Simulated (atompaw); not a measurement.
# Cutoff test, Am (Z = 95), PAW (atompaw)

atompaw 4.2.0.5 input, output lines left out:

```
Am 95
LDA-PW scalarrelativistic loggrid 2001 logderivrange -7 5 301
7 7 6 5 0 0
7 0 0
7 1 0
6 2 0
5 3 7
0 0 0
c
c
c
c
c
v
v
c
c
c
c
v
v
c
c
c
v
c
v
3
2.45 2.10 1.42 1.80
n
n
y
2.25
n
y
0.7
n
custom polynom2 7 10 vanderbiltortho besselshape
4 1 ultrasoft
2.45
2.45
1.85
2.45
2.45
2.30
2.45
2.45
```

The pseudo-atom Hamiltonian at the reference potential is diagonalised in spherical Bessel functions j_l(qr) that vanish at 20 bohr, with q² up to the cutoff. All-electron valence levels (Ry): 6s -4.7651, 7s -1.0971, 6p -2.6997, 7p -0.7110, 6d -0.9829, 5f -1.1977.

Question: How do the lowest levels (Ry) of each channel move with the cutoff, and are there ghosts?

Answer:

```json
{"cutoff (Ry)": "8", "s #1": "-4.7443", "s #2": "-1.0896", "s #3": "-0.4393", "p #1": "-2.5722", "p #2": "-0.6963", "p #3": "-0.3214", "d #1": "-0.9851", "d #2": "-0.3699", "f #1": "-1.1087", "f #2": "-0.2874", "Σ f·Δε (mRy)": "1429.9"}
{"cutoff (Ry)": "18", "s #1": "-4.7633", "s #2": "-1.4440", "s #3": "-1.0924", "p #1": "-2.6997", "p #2": "-0.7105", "p #3": "-0.3264", "d #1": "-2.2717", "d #2": "-0.9813", "f #1": "-1.1796", "f #2": "-0.2883", "Σ f·Δε (mRy)": "130.2"}
{"cutoff (Ry)": "30", "s #1": "-6.6039", "s #2": "-4.7640", "s #3": "-1.0969", "p #1": "-2.6997", "p #2": "-0.7109", "p #3": "-0.3364", "d #1": "-3.7070", "d #2": "-0.9824", "f #1": "-1.1949", "f #2": "-0.2886", "Σ f·Δε (mRy)": "21.5"}
{"cutoff (Ry)": "50", "s #1": "-9.9085", "s #2": "-4.7650", "s #3": "-1.0971", "p #1": "-2.6997", "p #2": "-1.9448", "p #3": "-0.7109", "d #1": "-3.8946", "d #2": "-0.9829", "f #1": "-1.1970", "f #2": "-0.2886", "Σ f·Δε (mRy)": "5.2"}
{"cutoff (Ry)": "70", "s #1": "-10.4125", "s #2": "-4.7650", "s #3": "-1.0971", "p #1": "-2.6997", "p #2": "-2.6104", "p #3": "-0.7110", "d #1": "-3.9215", "d #2": "-0.9829", "f #1": "-1.1975", "f #2": "-0.2887", "Σ f·Δε (mRy)": "1.7"}
{"cutoff (Ry)": "110", "s #1": "-10.4938", "s #2": "-4.7651", "s #3": "-1.0971", "p #1": "-2.7447", "p #2": "-2.6997", "p #3": "-0.7110", "d #1": "-3.9251", "d #2": "-0.9829", "f #1": "-1.1977", "f #2": "-0.2887", "Σ f·Δε (mRy)": "0.3"}
{"cutoff (Ry)": "400", "s #1": "-10.4959", "s #2": "-4.7651", "s #3": "-1.0971", "p #1": "-2.7480", "p #2": "-2.6997", "p #3": "-0.7110", "d #1": "-3.9258", "d #2": "-0.9829", "f #1": "-1.1977", "f #2": "-0.2887", "Σ f·Δε (mRy)": "0.0"}
```

Result: ghost states, extra bound levels that the all-electron valence spectrum of the same l lacks: s at -142.8 eV, d at -53.4 eV, p at -37.4 eV (a true bound ghost makes a file unfit for plane-wave use); 10 mRy is reached at 40 Ry and 1 mRy at 90 Ry.

Time and hardware: the atompaw run behind this took 12 s of wall time on one thread (processor not recorded).
